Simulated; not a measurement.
All-electron atom: Ge+ in [Ar] 3d9.5 4s2 4p1 4d0.5 (fractional occupations, a model configuration). All-electron calculation, Dirac Kohn-Sham, PBE, spin-unpolarised, spherical densities, finite nucleus; open shells fill j = l - 1/2 first; Fermi nuclear charge, rms radius 4.0742 fm. Program: a radial shooting solver on a logarithmic mesh with Libxc functionals.

Spin-orbit splittings of the eigenvalues, e(l+1/2) - e(l-1/2), with zeta = 2 splitting/(2l+1) and mean radii in bohr:

| shell | occ. | splitting (eV) | zeta (eV) | <r> j=l-1/2 | <r> j=l+1/2 |
|---|---|---|---|---|---|
| 2p | 6 | 31.87 | 21.25 | 0.1812 | 0.1848 |
| 3p | 6 | 4.321 | 2.881 | 0.6363 | 0.6468 |
| 3d | 9.5 | 0.6057 | 0.2423 | 0.7138 | 0.7186 |
| 4p | 1 | 0.2920 | 0.1947 | 2.369 | 2.404 |
| 4d | 0.5 | 0.01110 | 0.004441 | 4.761 | 4.776 |

Timing: the calculation behind this needed 0.13 s (wall time) on one thread (processor not recorded).
